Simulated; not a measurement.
Species: the praseodymium ion Pr2+. Configuration: [Xe] 4f3 (the NIST ground configuration).

All-electron calculation, scalar-relativistic Kohn-Sham, exchange-only PBE, spin-unpolarised, spherical densities, point nucleus. Program: a radial shooting solver on a logarithmic mesh with Libxc functionals.

Energy parts (eV):
part                  energy
total             -251257.45
kinetic            266954.29
electron-nucleus  -609031.86
Hartree             96595.60
exchange            -5775.48

Orbitals (lengths in bohr, moments of r in powers of bohr; r(max) is where P^2 peaks):
orbital,occ.,eigenvalue (eV),r(max),<r^4>,<r^2>
1s,2,-41830.62,0.01541,1.645e-06,0.0007895
2s,2,-6739.135,0.08725,0.0002697,0.01253
2p,6,-6031.057,0.07027,0.0001980,0.01001
3s,2,-1462.621,0.2491,0.01086,0.08475
3p,6,-1238.411,0.2439,0.01135,0.08478
3d,10,-923.7481,0.2005,0.009349,0.07216
4s,2,-299.7684,0.5789,0.2784,0.4373
4p,6,-226.5444,0.6044,0.3666,0.4947
4d,10,-121.8823,0.6356,0.6183,0.6145
5s,2,-50.5948,1.353,9.638,2.551
5p,6,-32.9975,1.534,19.06,3.512
4f,3,-12.6855,0.6925,11.33,1.865

The highest occupied level is 4f at -12.685 eV. The density falls to 0.001 e/bohr^3 at r = 3.68 bohr. For comparison, the ionisation energy in NIST's Atomic Spectra Database is 21.624 eV (measured). In exact Kohn-Sham theory the highest level is minus the ionisation energy, but local and semilocal functionals leave it too shallow, through self-interaction and a potential that decays too fast; potentials with the right tail come closer. Summed over all electrons, <r^2> = 43.24 bohr^2, which gives a Langevin (diamagnetic) susceptibility term of -34.2 x 10^-6 cm^3/mol.

Beside tabulated values, note that spin-unpolarised runs miss the spin-polarisation part of the exchange energy of open shells.

Time and hardware: the calculation behind this took 0.17 s of wall time on one thread (processor not recorded).
